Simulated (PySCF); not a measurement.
One formula, CH12Si4, several structures.

PySCF, PBE0/def2-SVPD, density fitting, gas phase; each molecule at its own PBE0-D3(BJ)/def2-SVP geometry, one conformer. Singlet excitations by full TDDFT with frozen cores, triplets by Tamm–Dancoff TDDFT and ionisation energies by ΔSCF, from the lowest of the holes tried. 

Torsions of the conformers computed, which needn't be the lowest (atom-mapped SMILES):
- `[CH3:1][SiH2:2][SiH:3]([SiH3:4])[SiH3:5]`: C1–Si2–Si3–Si4 -59°
- `[CH3:1][Si@H:2]([SiH3:3])[SiH2:4][SiH3:5]`: C1–Si2–Si4–Si5 -59°
- `[SiH3:1][CH2:2][SiH2:3][SiH2:4][SiH3:5]`: Si1–C2–Si3–Si4 -52°, C2–Si3–Si4–Si5 85°
- `[CH3:1][SiH2:2][SiH2:3][SiH2:4][SiH3:5]`: C1–Si2–Si3–Si4 73°, Si2–Si3–Si4–Si5 -58°

Reference: `C[SiH2][SiH]([SiH3])[SiH3]`, with HOMO energy -7.75 eV, LUMO energy -0.27 eV, lowest singlet excitation 6.36 eV, lowest triplet excitation 5.69 eV, mean polarisability 137.2 au, dipole moment 0.99 D and vertical ionisation energy 9.37 eV.

Changes against it:

| molecule | Δ electronic energy (kcal/mol) | Δ HOMO energy (eV) | Δ LUMO energy (eV) | Δ lowest singlet excitation (eV) | Δ lowest triplet excitation (eV) | Δ mean polarisability (au) | Δ dipole moment (D) | Δ vertical ionisation energy (eV) |
| --- | --- | --- | --- | --- | --- | --- | --- | --- |
| C[SiH2][SiH2][SiH2][SiH3] | +1.5 | +0.01 | -0.14 | -0.11 | -0.13 | -1.9 | -0.28 | 0.00 |
| C[Si]([SiH3])([SiH3])[SiH3] | +1.2 | 0.00 | -0.09 | -0.15 | -0.13 | -0.1 | +0.04 | 0.00 |

Rows whose labels were lost:

```tsv
row	Δ electronic energy (kcal/mol)	Δ HOMO energy (eV)	Δ LUMO energy (eV)	Δ lowest singlet excitation (eV)	Δ lowest triplet excitation (eV)	Δ mean polarisability (au)	Δ dipole moment (D)	Δ vertical ionisation energy (eV)
P	+1.7	+0.26	-0.19	-0.26	-0.45	+1.7	-0.17	-0.29
Q	+6.0	-0.07	-0.15	-0.10	-0.11	-6.4	+0.06	+0.14
```

Task: Which row belongs to which of `C[Si@H]([SiH3])[SiH2][SiH3]` and `[SiH3]C[SiH2][SiH2][SiH3]`?

Result: P = `C[Si@H]([SiH3])[SiH2][SiH3]` and Q = `[SiH3]C[SiH2][SiH2][SiH3]`. P and Q are told apart most clearly by the mean polarisability (+1.7 against -6.4 au).

Cost: 5 timed runs behind this (TDDFT PBE0/def2-SVPD; inputs of 17 atoms) took 5.5 to 10 min of wall time each (median 8.7 min), on one thread of Intel Xeon at 2.5 GHz. The hosts were shared with other jobs, which can slow a run.
